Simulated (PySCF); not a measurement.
methylenecyclopropane (C4H6), singlet, at a GFN2-xTB geometry. Base run: M062X/6-31G* (PySCF).

Here is a job for PySCF.
```python
from pyscf import gto, scf, dft, solvent

mol = gto.Mole()
mol.atom = '''
    C    -0.00129317   -0.00275161    0.32081465
    C     0.00476049   -0.75084329   -0.93743343
    C     0.00274446    0.76681235   -0.92442470
    C    -0.00656195   -0.01396254    1.62791476
    H    -0.89706014   -1.26329903   -1.24208508
    H     0.91033734   -1.26096073   -1.23477960
    H     0.90695617    1.28435584   -1.21296218
    H    -0.90044131    1.28201754   -1.22026766
    H    -0.00762667   -0.93636207    2.18656861
    H    -0.01006437    0.89871900    2.20229818
'''
mol.basis = '6-31g*'
mol.verbose = 4
mol.build()

mf = dft.RKS(mol)
mf.xc = 'm062x'
mf.kernel()
```

The base run was repeated with changes; each row names its change, and settings that it needs were set with it.

```csv
change,ΔE vs base (kJ/mol),dipole (D),HOMO-LUMO gap (eV)
base,0.00,0.38,10.06
model = IEF-PCM; solvent = chloroform; r_probe = 0.5,(withheld),(withheld),(withheld)
model = SS(V)PE; solvent = chloroform,-5.04,0.50,10.10
model = ddCOSMO; solvent = chloroform,-3.38,0.49,10.09
model = C-PCM; solvent = chloroform,-5.75,0.51,10.11
model = IEF-PCM; solvent = tetrahydrofuran,-5.86,0.52,10.11
model = IEF-PCM; solvent = n-hexane,(withheld),(withheld),(withheld)
model = IEF-PCM; solvent = chloroform; lebedev_order = 41,-5.12,0.50,10.10
model = COSMO; solvent = chloroform,-5.17,0.49,10.10
model = IEF-PCM; solvent = chloroform; vdw_scale = 1.0,(withheld),(withheld),(withheld)
model = IEF-PCM; solvent = chloroform; lebedev_order = 11,-4.63,0.50,10.10
model = IEF-PCM; solvent = chloroform; vdw_scale = 1.1,-7.47,0.52,10.12
```

**Question.** What belongs in the gaps?

**Answer.** 
- model = IEF-PCM; solvent = chloroform; r_probe = 0.5, ΔE vs base (kJ/mol): -1.41
- model = IEF-PCM; solvent = chloroform; r_probe = 0.5, dipole (D): 0.45
- model = IEF-PCM; solvent = chloroform; r_probe = 0.5, HOMO-LUMO gap (eV): 10.07
- model = IEF-PCM; solvent = n-hexane, ΔE vs base (kJ/mol): -2.53
- model = IEF-PCM; solvent = n-hexane, dipole (D): 0.44
- model = IEF-PCM; solvent = n-hexane, HOMO-LUMO gap (eV): 10.08
- model = IEF-PCM; solvent = chloroform; vdw_scale = 1.0, ΔE vs base (kJ/mol): -10.93
- model = IEF-PCM; solvent = chloroform; vdw_scale = 1.0, dipole (D): 0.54
- model = IEF-PCM; solvent = chloroform; vdw_scale = 1.0, HOMO-LUMO gap (eV): 10.14

The base is the gas phase, so ΔE is the electrostatic part of solvation at a fixed geometry, without cavity and dispersion terms.
